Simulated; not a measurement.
Reactions of CH6BNO, SMILES `BNCO`.

Calculated with an electronic-structure code (gas phase, PBE0-D4/def2-TZVP geometries, no zero-point term in ΔE). CBS: MP2 limit from def2 TZ/QZ plus the TZ coupled-cluster correction, frozen cores. This one scheme is used for every species. Functionals use def2-TZVPP. Open shells (•) are unrestricted, without spin–orbit coupling. Elements past krypton have def2 core potentials. For Te outer-core shells are correlated without core-valence functions, which leaves a few kJ/mol of doubt a bond. One conformer a species, not always the lowest.

| reaction | PBE0-D4 (kJ/mol) | HF/CBS(def2) (kJ/mol) | ωB97X-V (kJ/mol) |
| --- | --- | --- | --- |
| `BNCO` + `B[SiH2]C` → `B[SiH2]B` + `CNCO` | 233 | 234 | 234 |
| `BNCO` → `CB(N)O` | -247 | -246 | -242 |
| `BNCO` + `BN=CC` → `BC=NB` + `CNCO` | 206 | 199 | 203 |
| `BNCO` → `[CH2]O`• + `B[NH]`• | 416 | 314 | 428 |
| `BNCO` + `BF` → `OCBF` + `BN` | -45 | -35 | -41 |
| `BNCO` + H₂Te → `BNC[TeH]` + H₂O | -24 | -2 | -15 |
| `BNCO` + `CNC[TeH]` → `BNC[TeH]` + `CNCO` | -2 | 0 | -1 |
| `BNCO` + `N#CO` → `N#COCO` + `BN` | 6 | -2 | 3 |
| `BNCO` + `ClCCCl` → `OCNBCl` + `CCCl` | -143 | -141 | -140 |
| `BNCO` + `CO[Si](O)(O)O` → `BO[Si](O)(O)O` + `CNCO` | -6 | -19 | -8 |

**Question.** Give the CCSD(T)/CBS values in the same order. (Best estimate.)

**Answer.** The calculation gave: 238, -250, 204, 437, -41, -35, -1, 8, -140, -9 kJ/mol.

Largest T1 diagnostic: 0.030, for `B[NH]`•, so its coupled-cluster energy is less sure.

Wall times of runs on species here (3 to 12 atoms): PBE0-D4/def2-TZVPP single point (23 runs), 0.2 to 3.4 s each; PBE0-D4/def2-TZVP vibrational analysis (19 runs), 0.8 s to 3.2 min each. They ran on 2 to 4 threads of various AMD EPYC and Arm Neoverse processors (where recorded). Some hosts were shared, and the program was a development build.
